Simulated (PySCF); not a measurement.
An unknown gives this computed stick spectrum. Level of theory: PySCF 2.14.0, density-fitted response routines, TDDFT CAM-B3LYP/def2-SVPD, vertical, gas phase, core orbitals frozen in the response. Geometries: PBE0-D3(BJ)/def2-SVP, one conformer each. Relativistic effects are left out although some hold elements past zinc.

| state | E (eV) | λ (nm) | f |
| --- | --- | --- | --- |
| S1 | 2.07 | 599.1 | 0.0000 |
| S2 | 5.27 | 235.1 | 0.265 |
| S3 | 5.79 | 214.2 | 0.032 |
| S4 | 5.82 | 213.1 | 0.0019 |
| S5 | 5.97 | 207.7 | 0.092 |
| S6 | 6.67 | 185.9 | 0.023 |
| S7 | 6.68 | 185.7 | 0.0018 |
| S8 | 6.92 | 179.1 | 0.0008 |
| S9 | 7.20 | 172.1 | 0.039 |
| S10 | 7.45 | 166.4 | 0.033 |

Problem. Which structure fits? All have the formula C3H6Se.
A. `CCC=[Se]`
B. `C=CC[SeH]`
C. `[SeH]C1CC1`

Solution. A. Its S1, at 2.07 eV, is the lowest among the candidates; the nearest of the others has S1 at 4.75 eV. S1 is HOMO→LUMO (99%). Löwdin shares by element: HOMO selenium 78%, carbon 14% or more; LUMO carbon 46% or more, selenium 44%. At the same level the other candidates give, for their lowest levels:
- `C=CC[SeH]`: 4.75 eV (f 0.003); 5.48 eV (f 0.051); 6.39 eV (f 0.032); 6.61 eV (f 0.154); 6.88 eV (f 0.052); T1 4.13 eV; HOMO -7.88, LUMO 0.50 eV
- `[SeH]C1CC1`: 4.94 eV (f 0.003); 5.67 eV (f 0.031); 6.74 eV (f 0.018); 6.84 eV (f 0.025); 7.13 eV (f 0.059); T1 4.50 eV; HOMO -7.84, LUMO 0.92 eV

The values belong to the conformer `[CH3:1][CH2:2][CH:3]=[Se:4]`: C1–C2–C3–Se4 -125°.
Triplets come from the Tamm–Dancoff approximation.

Time and hardware: 3 timed runs behind this (TDDFT CAM-B3LYP/def2-SVPD; inputs of 10 atoms) took 27 to 66 s of wall time each, on one thread (processor not recorded).
